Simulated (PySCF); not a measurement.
Some computed properties have been withheld. Give your best values.

C2H11BP2Si.
SMILES: `CB(C)P[SiH2]P`

Conformer (atom-mapped SMILES and torsion angles): `[CH3:1][B:2]([CH3:3])[PH:4][SiH2:5][PH2:6]`: C1–B2–P4–Si5 -121°, B2–P4–Si5–P6 43°, H–P6–Si5–P4 70°, H–P6–Si5–P4 165°.

| property | level | value |
| --- | --- | --- |
| point group | PBE0-D3(BJ)/def2-SVP | ? |
| rotational constants A, B, C | PBE0-D3(BJ)/def2-SVP | 2.025, 1.190, 0.983 GHz |
| dipole moment | KT2/pcSseg-1 | ? |
| HOMO energy | KT2/pcSseg-1 | ? |
| LUMO energy | KT2/pcSseg-1 | -2.04 eV |
| 13C chemical shifts (computed TMS as zero) by class | GIAO KT2/pcSseg-1 | ? |
| 1H chemical shifts (computed TMS as zero) by class | GIAO KT2/pcSseg-1 | ? |
| isotropic shieldings of nuclei other than C and H, by class | GIAO KT2/pcSseg-1 | ? |

Electronic properties: PySCF, gas phase, density fitting. Isolated species at its PBE0-D3(BJ)/def2-SVP geometry (one conformer only). NMR classes are plain means over equivalent atoms (diastereotopic ones count apart unless rotation or inversion swaps them), as if these changed places fast; in this geometry the members of some classes differ.

Problem. The point group?

Solution. C1.

Problem. What is the dipole moment?

Solution. 0.91 D.

Problem. What are the 1H chemical shifts (computed TMS as zero) by class?

Solution. 4.80 (2 H), 2.44 (1 H), 1.75 (2 H), 1.20 (6 H) ppm.

Problem. What are the 13C chemical shifts (computed TMS as zero) by class?

Solution. 18.8 (2 C) ppm.

Problem. Give the HOMO energy.

Solution. -6.08 eV.

Problem. What are the isotropic shieldings of nuclei other than C and H, by class?

Solution. 12 (1 B), 416 (1 Si), 502 (1 P), 582 (1 P) ppm.

In atomic units the dipole is 0.36 e·bohr (1 au = 2.5417 D). With B = h/(8π²I), that is 505.379 GHz u Å² over I, the principal moments of inertia are 249.5, 424.7 and 514.1 u Å² (most abundant isotopes); the inertial defect Ic − Ia − Ib is -160.1 u Å² (zero for a rigid planar frame, negative otherwise). The rotational constants make it an asymmetric top with κ = (2B − A − C)/(A − C) = -0.60, nearer the prolate limit (−1).

Wall-clock times with 17 atoms in the input: KT2/pcSseg-1 NMR shielding, 27 s; PBE0-D3(BJ)/def2-SVP geometry optimisation, 85 s. They ran on one thread (processor not recorded). The times give a sense of scale, and aren't a controlled comparison.
